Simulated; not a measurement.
Fm C, configuration 1s1.

Method: Dirac Kohn-Sham, relativistic LDA (MacDonald-Vosko exchange, VWN5 correlation), spin-unpolarised, spherical densities, finite nucleus; Fermi nuclear charge, rms radius 5.89 fm (estimated from 0.836 A^(1/3) + 0.57 fm); computed with a radial shooting solver on a logarithmic mesh with Libxc functionals.

Energy parts (hartree):
| part | energy |
|---|---|
| total | -5897.0759 |
| kinetic | 8459.2978 |
| electron-nucleus | -14381.8140 |
| Hartree | 40.4924 |
| exchange-correlation | -15.0521 |

Orbitals (lengths in bohr, moments of r in powers of bohr; <r^-3> diverges for s and p1/2; r(90%) holds 90 % of the orbital's charge):
orbital  occ.  eigenvalue (hartree)  <r^-3>  r(90%)
1s1/2       1             -5856.791       -  0.0223

The highest occupied level is 1s1/2 at -159371 eV. For comparison, the ionisation energy in NIST's Atomic Spectra Database is 160808 eV (theoretical). In exact Kohn-Sham theory the highest level is minus the ionisation energy, but local and semilocal functionals leave it too shallow, through self-interaction and a potential that decays too fast; potentials with the right tail come closer. The electron density at the nucleus is 4.747e+06 e/bohr^3. The density falls to 0.001 e/bohr^3 at r = 0.09 bohr. Summed over all electrons, <r^2> = 0.0002025 bohr^2, which gives a Langevin (diamagnetic) susceptibility term of -0.00016 x 10^-6 cm^3/mol.

Beside tabulated values, note that spin-unpolarised runs miss the spin-polarisation part of the exchange energy of open shells.

Cost: the calculation behind this took 0.01 s of wall time on one thread (processor not recorded).
